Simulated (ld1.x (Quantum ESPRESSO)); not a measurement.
# LDA (PZ) ultrasoft dataset for nickel, fully relativistic all-electron reference.

```
Element                 : Ni
Generator               : ld1.x (Quantum ESPRESSO) 7.5
Type                    : ultrasoft
Functional              : LDA (PZ)
Relativity              : fully relativistic
Frozen core             : [Ar]
Valence charge          : 10
Reference configuration : 3d9 4s1 4p0
Partial waves           : 4s (bound): rcut 1.45, rcutus 1.75 bohr; 4s channel at 0.25 Ry: rcut 1.45, rcutus 1.75 bohr; 4p (bound, empty): rcut 2.65, rcutus 3.65 bohr; 4p channel at 0.65 Ry: rcut 2.65, rcutus 3.65 bohr; 3d (bound): rcut 0.70, rcutus 0.75 bohr; 3d channel at 1.5 Ry: rcut 0.70, rcutus 0.75 bohr; 4f channel at 0.3 Ry: rcut 2.75, rcutus 3.55 bohr; 4f channel at 1.65 Ry: rcut 2.75, rcutus 3.55 bohr
Local potential         : all-electron potential smoothed inside 2.65 bohr (lloc = -1)
Core correction         : none
Augmentation charge     : built from norm-conserving waves at rcut, not smoothed further
```

Open shells are filled in proportion to 2j + 1 (rel_dist='average').

Problem. Is a potential produced?

Solution. No. ld1.x (Quantum ESPRESSO) 7.5 stopped with "run_pseudo: Errors in PS-KS equation": the pseudo-atom solver did not find the valence states with the expected number of nodes, which is the usual sign of a ghost state. Before that it printed "Warning: n=1, l=0 expected 0 nodes, found 1".

Time and hardware: the calculation behind this lasted 0.69 s of wall time on one thread (processor not recorded).
